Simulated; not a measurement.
Results of a calculation; reference values are marked as such.
Species: Md+. Configuration: [Rn] 5f13 6f1 (not the ground configuration). Level of theory: Dirac Kohn-Sham, BLYP, spin-unpolarised, spherical densities, point nucleus; open shells fill j = l - 1/2 first (a radial shooting solver on a logarithmic mesh with Libxc functionals).

X-ray form factor f0, the Fourier transform of the density (f0(0) = 100):

sin(theta)/lambda (1/angstrom),f0 (electrons)
0.05,98.206
0.1,95.335
0.15,91.439
0.2,86.756
0.25,81.824
0.3,76.991
0.4,68.285
0.5,61.113
0.6,55.252
0.8,46.279
1,39.702
1.25,33.457
1.5,28.436
2,20.775

The run behind this took 0.31 s of wall time on one thread (processor not recorded).
